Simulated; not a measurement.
Reactions of `[SiH3]C#[C][GeH3]`.

Gas-phase electronic energies from the program, PBE0-D4/def2-TZVP geometries. CCSD(T)/CBS is the MP2 limit (def2-TZVPP, def2-QZVPP) plus CCSD(T) − MP2 in def2-TZVPP, frozen cores. This one scheme is used for every species, atoms too. No spin–orbit coupling; open shells (•) take unrestricted orbitals. Spin–orbit coupling would lower the free atoms: a little for C, Si; clearly for Ge. Bonds to Ge are less sure, by a few kJ/mol each and by 10 to 20 or more in all where they break to atoms, as the def2 sets lack core-valence functions. Scalar relativity is left out up to krypton. Each species was taken in one conformer, which may not be the lowest.

(1) Order these by ΔE at CCSD(T)/CBS, lowest first. (An estimate is asked.)
A. `[SiH3]C#[C][GeH3]` → 2 C• + Ge• + 6 H• + Si•
B. `[SiH3]C#[C][GeH3]` + `[OH][GeH3]` → `[SiH3]C#C[O][GeH3]` + GeH₄
C. `[SiH3]C#[C][GeH3]` → `C#C[SiH3]` + `[GeH2]`
D. `[SiH3]C#[C][GeH3]` + `C=N[SiH2]N` → `C=N[SiH2]N[SiH3]` + `C#[C][GeH3]`
E. `[SiH3]C#[C][GeH3]` + H₂ → `C#[C][GeH3]` + SiH₄
F. `[SiH3]C#[C][GeH3]` → `C#[C][GeH3]` + `[SiH2]`
G. `[SiH3]C#[C][GeH3]` → `C1=[CH][GeH2][SiH2]1`
H. `[SiH3]C#[C][GeH3]` + H₂S → `[SiH3]C#CS` + GeH₄

Largest T1 diagnostic: 0.014, for `[SiH2]`.

Results:

(1) G (-50.8 kJ/mol), D (-17.9 kJ/mol), E (+17.0 kJ/mol), H (+57.9 kJ/mol), B (+88.2 kJ/mol), C (+188.1 kJ/mol), F (+273.0 kJ/mol), A (+3396.8 kJ/mol).

Wall times of runs on species here (2 to 13 atoms): PBE0-D4/def2-TZVPP single point (15 runs), 0.05 to 4.4 s each; PBE0-D4/def2-TZVP vibrational analysis (14 runs), 0.15 s to 3.5 min each. They ran on 2 to 4 threads of various AMD EPYC, Arm Neoverse and Intel Xeon processors (where recorded). Some hosts were shared with other jobs. The program was a development build.
